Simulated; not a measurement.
Rf2+, 102 electrons, occupied as [Rn] 5f14 7s2 (the NIST ground configuration).

All-electron calculation, scalar-relativistic Kohn-Sham, BLYP, spin-unpolarised, spherical densities, point nucleus. Program: a radial shooting solver on a logarithmic mesh with Libxc functionals.

Energy parts (eV):
total: -1048335.16
kinetic: 1322868.01
electron-nucleus: -2735023.45
Hartree: 379993.22
exchange-correlation: -16172.95

Orbitals (lengths in bohr, moments of r in powers of bohr; <r^-3> diverges for s and p1/2):
[
 {"orbital": "1s", "occ.": "2", "eigenvalue (eV)": "-158347.7", "<r^4>": "9.730e-08", "<r>": "0.01118", "<r^-3>": "-", "<1/r>": "158.3"},
 {"orbital": "2s", "occ.": "2", "eigenvalue (eV)": "-31131.62", "<r^4>": "0.00001247", "<r>": "0.04696", "<r^-3>": "-", "<1/r>": "37.30"},
 {"orbital": "2p", "occ.": "6", "eigenvalue (eV)": "-24429.82", "<r^4>": "0.00001338", "<r>": "0.04576", "<r^-3>": "81850", "<1/r>": "28.35"},
 {"orbital": "3s", "occ.": "2", "eigenvalue (eV)": "-8169.010", "<r^4>": "0.0004404", "<r>": "0.1218", "<r^-3>": "-", "<1/r>": "13.49"},
 {"orbital": "3p", "occ.": "6", "eigenvalue (eV)": "-6361.362", "<r^4>": "0.0005949", "<r>": "0.1295", "<r^-3>": "20870", "<1/r>": "11.05"},
 {"orbital": "3d", "occ.": "10", "eigenvalue (eV)": "-5107.539", "<r^4>": "0.0004698", "<r>": "0.1187", "<r^-3>": "2028", "<1/r>": "10.07"},
 {"orbital": "4s", "occ.": "2", "eigenvalue (eV)": "-2239.604", "<r^4>": "0.008411", "<r>": "0.2609", "<r^-3>": "-", "<1/r>": "5.905"},
 {"orbital": "4p", "occ.": "6", "eigenvalue (eV)": "-1653.775", "<r^4>": "0.01275", "<r>": "0.2876", "<r^-3>": "5846", "<1/r>": "4.963"},
 {"orbital": "4d", "occ.": "10", "eigenvalue (eV)": "-1175.935", "<r^4>": "0.01557", "<r>": "0.2970", "<r^-3>": "529.7", "<1/r>": "4.466"},
 {"orbital": "4f", "occ.": "14", "eigenvalue (eV)": "-705.3284", "<r^4>": "0.01513", "<r>": "0.2851", "<r^-3>": "123.3", "<1/r>": "4.123"},
 {"orbital": "5s", "occ.": "2", "eigenvalue (eV)": "-544.8340", "<r^4>": "0.1312", "<r>": "0.5240", "<r^-3>": "-", "<1/r>": "2.756"},
 {"orbital": "5p", "occ.": "6", "eigenvalue (eV)": "-354.8700", "<r^4>": "0.2310", "<r>": "0.5998", "<r^-3>": "1563", "<1/r>": "2.303"},
 {"orbital": "5d", "occ.": "10", "eigenvalue (eV)": "-187.9137", "<r^4>": "0.4317", "<r>": "0.6882", "<r^-3>": "120.4", "<1/r>": "1.943"},
 {"orbital": "5f", "occ.": "14", "eigenvalue (eV)": "-35.9522", "<r^4>": "2.186", "<r>": "0.9369", "<r^-3>": "16.40", "<1/r>": "1.410"},
 {"orbital": "6s", "occ.": "2", "eigenvalue (eV)": "-96.2837", "<r^4>": "2.972", "<r>": "1.136", "<r^-3>": "-", "<1/r>": "1.178"},
 {"orbital": "6p", "occ.": "6", "eigenvalue (eV)": "-51.6613", "<r^4>": "8.182", "<r>": "1.443", "<r^-3>": "245.8", "<1/r>": "0.8969"},
 {"orbital": "7s", "occ.": "2", "eigenvalue (eV)": "-20.3632", "<r^4>": "114.0", "<r>": "2.824", "<r^-3>": "-", "<1/r>": "0.4453"}
]

The highest occupied level is 7s at -20.363 eV. The density falls to 0.001 e/bohr^3 at r = 4.25 bohr. Summed over all electrons, <r^2> = 61.26 bohr^2, which gives a Langevin (diamagnetic) susceptibility term of -48.5 x 10^-6 cm^3/mol.

The calculation behind this took 0.15 s (wall time) on one thread (processor not recorded).
